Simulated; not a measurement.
`[AlH2][O][SiH3]` + `C=CCCCC` → `C=CCC[SiH3]` + `CC[O][AlH2]`  (formal exchange of groups at the Si–O bond)

Program: an electronic-structure code. Geometries: PBE0-D4/def2-TZVP. ΔE: electronic, gas phase. CCSD(T)/CBS adds triple-zeta CCSD(T) − MP2 to the extrapolated MP2 energy (def2 sets, frozen cores). Functionals use def2-TZVPP. One conformer a species, not always the lowest.

`[AlH2][O][SiH3]`:

```xyz
8

Al    1.425   -0.322    1.167
O     0.145   -0.016    0.120
Si   -1.094    0.249   -0.895
H     1.432    0.417    2.563
H     2.546   -1.329    0.694
H    -0.774    1.387   -1.797
H    -2.327    0.575   -0.130
H    -1.353   -0.960   -1.721
```

`C=CCCCC`:

```xyz
18

C    -0.746    1.338   -1.967
C    -1.240    0.347   -1.238
C    -0.493   -0.876   -0.822
C    -0.446   -1.055    0.696
C     0.247    0.077    1.444
C     1.715    0.241    1.087
H    -1.344    2.201   -2.234
H     0.278    1.317   -2.329
H    -2.271    0.414   -0.892
H     0.519   -0.847   -1.237
H    -0.981   -1.757   -1.256
H     0.058   -2.002    0.923
H    -1.471   -1.157    1.071
H    -0.281    1.016    1.249
H     0.155   -0.109    2.519
H     2.267   -0.692    1.243
H     2.187    1.012    1.700
H     1.847    0.533    0.042
```

`C=CCC[SiH3]`:

```xyz
15

C    -1.741   -0.322   -1.410
C    -1.197    0.554   -0.577
C     0.236    0.969   -0.586
C     0.952    0.656    0.734
Si    0.981   -1.171    1.187
H    -2.789   -0.593   -1.346
H    -1.155   -0.800   -2.189
H    -1.820    1.005    0.195
H     0.750    0.473   -1.415
H     0.298    2.047   -0.778
H     0.484    1.207    1.557
H     1.988    1.007    0.685
H     1.406   -1.981    0.012
H    -0.348   -1.657    1.641
H     1.956   -1.392    2.290
```

`CC[O][AlH2]`:

```xyz
11

C     1.568   -0.398   -0.223
C     0.374   -0.188    0.680
O    -0.496    0.774    0.146
Al   -2.085    0.724   -0.418
H     2.093    0.545   -0.387
H     2.266   -1.112    0.223
H     1.256   -0.788   -1.195
H     0.713    0.161    1.664
H    -0.145   -1.144    0.841
H    -2.866   -0.655   -0.372
H    -2.680    2.081   -0.958
```

```json
{"level": "PBE0-D4", "ΔE (kcal/mol)": "36.2"}
{"level": "B2PLYP", "ΔE (kcal/mol)": "38.8"}
{"level": "SCS-MP2/def2-TZVPP", "ΔE (kcal/mol)": "40.7"}
{"level": "SCS-MP2/def2-QZVPP", "ΔE (kcal/mol)": "41.1"}
```

What does CCSD(T)/CBS give? (Estimate.)

Computed: +39.5 kcal/mol. The listed levels differ from it by -3.3, -0.7, 1.2, 1.6 kcal/mol.

Largest T1 diagnostic among the species: 0.012.

From PBE to PBE0 (25 % exact exchange), in def2-TZVPP and without D4, ΔE moves by +2.4 kcal/mol. In def2-TZVPP, CCSD(T) changes the Hartree–Fock value by −2.8 kcal/mol (the triples alone add −0.7 kcal/mol) and MP2 changes it by −1.0 kcal/mol.

CCSD(T)/CBS has its own doubt, a few kJ/mol and more with outer-core shells, so smaller differences from it don't rank the levels.

Wall times of runs on species here (8 to 18 atoms): PBE0-D4/def2-TZVPP single point (4 runs), 0.8 to 11 s each on 2 to 4 threads, plus one NVIDIA H100 GPU for one of the runs; MP2/def2-QZVPP single point (4 runs), 4.2 to 36 s each on 2 to 4 threads, plus one NVIDIA H100 GPU for one of the runs; PBE0-D4/def2-TZVP relaxation (4 runs), 3.8 to 59 s each on 2 to 4 threads, plus one NVIDIA H100 GPU for one of the runs; CCSD(T)/def2-TZVPP single point (4 runs), 6 s to 14 min each on 2 to 4 threads, plus one NVIDIA H100 GPU for one of the runs; PBE0-D4/def2-TZVP vibrational analysis (2 runs), 22 s to 3.3 min each on 2 to 4 threads. They ran on various AMD EPYC, Arm Neoverse and Intel Xeon processors (where recorded). Some hosts and some GPUs were shared with other jobs. The program was a development build.
